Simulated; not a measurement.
Reactions of C4H16BNSi2, SMILES `BN([SiH](C)C)[SiH](C)C`.

Isolated molecules relaxed with PBE0-D4/def2-TZVP; ΔE leaves out vibrations. CCSD(T)/CBS adds triple-zeta CCSD(T) − MP2 to the extrapolated MP2 energy (def2 sets, frozen cores). This one scheme is used for every species, atoms too. For atomizations the MP2-based limit and the directly extrapolated one differ by several kJ/mol either way, and by 10 to 25 for some Ge, Se and Sn compounds, so smaller differences from it don't rank the levels. Functionals use def2-TZVPP. Open shells (•) are unrestricted, without spin–orbit coupling. Spin–orbit coupling would lower the free atoms: a little for B, C, Si. Elements past krypton have def2 core potentials. Bonds to Ga, Ge, Se, Te are less sure, by a few kJ/mol each and by 10 to 20 or more in all where they break to atoms, as the def2 sets lack core-valence functions. Scalar relativity is left out up to krypton. Each species was taken in one conformer, which may not be the lowest.

```json
{"reaction": "`BN([SiH](C)C)[SiH](C)C` + H₂ → `C[SiH2]C` + `BN[SiH](C)C`", "B2PLYP (kJ/mol)": "16", "MP2/CBS(def2) (kJ/mol)": "43", "ωB97X-V (kJ/mol)": "27"}
{"reaction": "`BN([SiH](C)C)[SiH](C)C` + `[NH2][GaH2]` → `C[SiH](C)[NH][GaH2]` + `BN[SiH](C)C`", "B2PLYP (kJ/mol)": "-20", "MP2/CBS(def2) (kJ/mol)": "-10", "ωB97X-V (kJ/mol)": "-12"}
{"reaction": "`BN([SiH](C)C)[SiH](C)C` + `CC[NH][GeH3]` → `CC[N]([GeH3])[SiH](C)C` + `BN[SiH](C)C`", "B2PLYP (kJ/mol)": "-14", "MP2/CBS(def2) (kJ/mol)": "-13", "ωB97X-V (kJ/mol)": "-12"}
{"reaction": "`BN([SiH](C)C)[SiH](C)C` + H₂Se → `C[SiH](C)[SeH]` + `BN[SiH](C)C`", "B2PLYP (kJ/mol)": "-26", "MP2/CBS(def2) (kJ/mol)": "-22", "ωB97X-V (kJ/mol)": "-18"}
{"reaction": "`BN([SiH](C)C)[SiH](C)C` + `FB(Cl)[SeH]` → `C[Se]B(F)Cl` + `BN([SiH2]C)[SiH](C)C`", "B2PLYP (kJ/mol)": "38", "MP2/CBS(def2) (kJ/mol)": "41", "ωB97X-V (kJ/mol)": "42"}
{"reaction": "`BN([SiH](C)C)[SiH](C)C` → `BN[SiH](C)C` + `C[Si]C`", "B2PLYP (kJ/mol)": "267", "MP2/CBS(def2) (kJ/mol)": "304", "ωB97X-V (kJ/mol)": "291"}
{"reaction": "`BN([SiH](C)C)[SiH](C)C` + `C[SiH2][TeH]` → `C[SiH](C)[TeH]` + `BN([SiH2]C)[SiH](C)C`", "B2PLYP (kJ/mol)": "-3", "MP2/CBS(def2) (kJ/mol)": "-3", "ωB97X-V (kJ/mol)": "-1"}
{"reaction": "`BN([SiH](C)C)[SiH](C)C` + `[SiH3][SiH2][NH][GeH3]` → `C[SiH](C)[N]([GeH3])[SiH2][SiH3]` + `BN[SiH](C)C`", "B2PLYP (kJ/mol)": "-21", "MP2/CBS(def2) (kJ/mol)": "-23", "ωB97X-V (kJ/mol)": "-21"}
{"reaction": "`BN([SiH](C)C)[SiH](C)C` + dimethylamine → `CN(C)[SiH](C)C` + `BN[SiH](C)C`", "B2PLYP (kJ/mol)": "-6", "MP2/CBS(def2) (kJ/mol)": "1", "ωB97X-V (kJ/mol)": "-1"}
{"reaction": "`BN([SiH](C)C)[SiH](C)C` → B• + 4 C• + 16 H• + N• + 2 Si•", "B2PLYP (kJ/mol)": "8963", "MP2/CBS(def2) (kJ/mol)": "9114", "ωB97X-V (kJ/mol)": "9091"}
```

Give the CCSD(T)/CBS values in the same order. (Best estimate.)

Computed: 34, -11, -12, -19, 42, 284, -2, -22, 2, 9053 kJ/mol.

Largest T1 diagnostic: 0.014, for `[NH2][GaH2]`.

Wall-clock times of runs on species here (2 to 24 atoms): PBE0-D4/def2-TZVPP single point (20 runs), 0.05 to 24 s each on 2 to 5 threads, plus one NVIDIA H100 GPU for 6 of the runs; wB97X-V/def2-TZVPP single point (20 runs), 0.15 to 16 s each on 2 to 5 threads, plus one NVIDIA H100 GPU for 6 of the runs; PBE0-D4/def2-TZVP relaxation (20 runs), 0.15 to 73 s each on 2 to 5 threads, plus one NVIDIA H100 GPU for 7 of the runs; CCSD(T)/def2-TZVPP single point (20 runs), 0.1 s to 12 min each on 2 to 5 threads, plus one NVIDIA H100 GPU for 8 of the runs; PBE0-D4/def2-TZVP vibrational analysis (15 runs), 0.15 s to 4.5 min each on 2 to 4 threads, plus one NVIDIA H100 GPU for 2 of the runs. They ran on various AMD EPYC, Arm Neoverse and Intel Xeon processors (where recorded). Some hosts and some GPUs were shared, and the program was a development build.
